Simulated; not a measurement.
`[Cl][InH][SeH]` + `C=C(Cl)I` → `[Cl][InH][I]` + `C=C(Cl)[SeH]` at 400 K and 1 bar (formal exchange of groups at the In–Se bond).

Calculated with an electronic-structure code (gas phase, PBE0-D4/def2-TZVP geometries, no zero-point term in ΔE). CCSD(T)/CBS is the MP2 limit (def2-TZVPP, def2-QZVPP) plus CCSD(T) − MP2 in def2-TZVPP, frozen cores. def2 core potentials past Kr. For I, In, Se outer-core shells are correlated without core-valence functions, which leaves a few kJ/mol of doubt a bond. Scalar relativity is left out up to krypton. One conformer a species, not always the lowest.

| species | CCSD(T)/CBS energy (Eh) | H − E (kJ/mol) | S (J/(mol·K)) |
| --- | --- | --- | --- |
| `[Cl][InH][SeH]` | -3051.57859 | 65.8 | 365.6 |
| `C=C(Cl)I` | -834.49155 | 108.4 | 335.3 |
| `[Cl][InH][I]` | -947.72945 | 43.1 | 358.7 |
| `C=C(Cl)[SeH]` | -2938.35629 | 132.3 | 341.9 |

H − E and S are ideal-gas, rigid-rotor, harmonic terms from PBE0-D4/def2-TZVP, for one conformer and one mirror image of each species. 1 Eh = 2625.50 kJ/mol, R = 8.31446 J/(mol·K).

**Question.** By hand: ΔE, ΔH, ΔS and ΔG.

**Answer.** ΔE = (-947.72945) + (-2938.35629) − (-3051.57859) − (-834.49155) = -0.01560 Eh = -41.0 kJ/mol. Δ(H − E) = 43.1 + 132.3 − 65.8 − 108.4 = 1.2, so ΔH = -39.8 kJ/mol. ΔS = 358.7 + 341.9 − 365.6 − 335.3 = -0.3 J/(mol·K). ΔG = -39.8 − 400 × (-0.3)/1000 = -39.7 kJ/mol.

**Question.** By hand: the equilibrium constant, and the temperature at which ΔG would vanish if ΔH and ΔS stayed fixed.

**Answer.** log₁₀ K = −ΔG/(RT ln 10) = 5.2. ΔG = 0 at ΔH/ΔS = 132667 K, far beyond where these terms or the molecules hold.

The number of gas molecules stays the same, so ΔS is small and ΔH decides. A doubt of 5 kJ/mol in ΔE shifts log₁₀ K by 0.7 here. Other conformers and mirror images would add mixing entropy, several J/(mol·K) or more a flexible species. These are equilibria of isolated gas molecules and say nothing of rates. Largest T1 diagnostic: 0.012 (customary marks: 0.02 for closed shells, 0.045 for open ones).

Wall-clock times of runs on species here (4 to 7 atoms): PBE0-D4/def2-TZVPP single point (4 runs), 1.6 to 4.3 s each; MP2/def2-QZVPP single point (4 runs), 6.5 to 31 s each; PBE0-D4/def2-TZVP relaxation (4 runs), 11 to 38 s each; CCSD(T)/def2-TZVPP single point (4 runs), 14 s to 1.9 min each; PBE0-D4/def2-TZVP vibrational analysis (4 runs), 28 s to 2.5 min each. They ran on 2 threads of Arm Neoverse V1 (where recorded). Some hosts were shared, and the program was a development build.
